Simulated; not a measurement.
Starting geometry of a relaxation: O3Ti2, start arrangement: planar ring, atoms in the order Ti-Ti-O-O-O.

```xyz
5

Ti     1.7686     0.0000     0.0000
Ti     0.5465     1.6820     0.0000
O     -1.4308     1.0396     0.0000
O     -1.4308    -1.0396     0.0000
O      0.5465    -1.6820     0.0000
```
Charge 0, spin multiplicity 1.

Task: Describe the outcome of relaxing it with B3LYP (VWN5)-D3(BJ)/def2-TZVP, restricted.

Result: After 9 energy evaluations the energy has fallen by 117.5 kcal/mol and the atoms rearrange to a network that is planar, 5 bonds (3 O with 2 neighbours, 2 Ti with 2 neighbours). Against the start: Newly counted as bonds: O3–O4 (2.08 → 1.43 Å), O4–O5 (2.08 → 1.43 Å). The end point (C2v): minimum.

Final geometry:
```xyz
5

Ti     1.6610    -0.1365     0.0000
Ti     0.3835     1.6220     0.0000
O     -1.1189     0.5973     0.0000
O     -1.1479    -0.8340     0.0000
O      0.2223    -1.2487     0.0000
```

Another start of this set ends 252.9 kcal/mol lower at this level (three-dimensional, 7 bonds (3 O with 2 neighbours, 2 Ti with 4 neighbours); D3h). The multiplicity was held at 1; other spin states were not compared, and one may lie lower. Bonds are judged by distance (1.2 times the sum of covalent radii, 1.32 for bridging hydrogen, 1.5 where pieces are held stiffly; atoms across a flat four-ring of two O, N, S or halogen bridges, and doubly bridged s-block atoms, are not joined).
